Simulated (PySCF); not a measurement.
barium atom (Ba), singlet (core potentials on Ba).

Here is a job for PySCF.
```python
from pyscf import gto, scf, dft

mol = gto.M(
    atom='''
Ba    0.00000000    0.00000000    0.00000000
''',
    basis='def2-svp',
    ecp={'Ba': 'def2-svp'},
    verbose=3,
)

mf = dft.RKS(mol)
mf.xc = 'pbe'
mf = mf.density_fit(auxbasis='def2-universal-jkfit')
mf.kernel()
```

**Question.** What is the computed HOMO-LUMO gap (DF-PBE/def2-SVP in PySCF)?

**Answer.** 1.30 eV

**Question.** Predict the HOMO energy from DF-PBE/def2-SVP.

**Answer.** -3.22 eV

**Question.** What is the computed total energy (DF-PBE/def2-SVP)?

**Answer.** -25.4404 Eh
